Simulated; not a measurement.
Valence configurations of Th II (all share [Rn]). Method: scalar-relativistic Kohn-Sham, PBEsol, spin-unpolarised, spherical densities, point nucleus; computed with a radial shooting solver on a logarithmic mesh with Libxc functionals. Energies are relative to 6d1 7s2; eigenvalues in eV.

| valence | E (eV) | e(5f) | e(6d) | e(7p) | e(7s) |
|---|---|---|---|---|---|
| 6d1 7s2 | 0.000 | - | -9.557 | - | -10.143 |
| 5f0.5 6d0.5 7s2 | -0.596 | -9.689 | -9.036 | - | -9.869 |
| 5f2 6d1 | 3.389 | -3.975 | -6.217 | - | - |
| 5f3 | 5.991 | -2.960 | - | - | - |
| 6d1.5 7s1.5 | 0.322 | - | -9.117 | - | -9.825 |
| 5f1.5 6d0.5 7s1 | 0.931 | -5.877 | -7.273 | - | -8.693 |
| 7s2 7p1 | 4.054 | - | - | -6.924 | -11.474 |
| 5f0.5 7s2 7p0.5 | 1.129 | -10.987 | - | -6.306 | -10.546 |
| 5f1 6d1 7s1 | 0.435 | -7.069 | -7.721 | - | -8.966 |
| 6d1 7s1.5 7p0.5 | 2.133 | - | -10.037 | -6.231 | -10.514 |

NIST lists [Rn] 6d1 7s2 as the ground configuration; this level of theory puts 5f0.5 6d0.5 7s2 lower, by 0.596 eV. The energies are those of spherical spin-averaged densities, not of single terms.

Run times: 10 timed runs behind this took 0.21 to 0.26 s of wall time each (median 0.22 s), on one thread (processor not recorded).
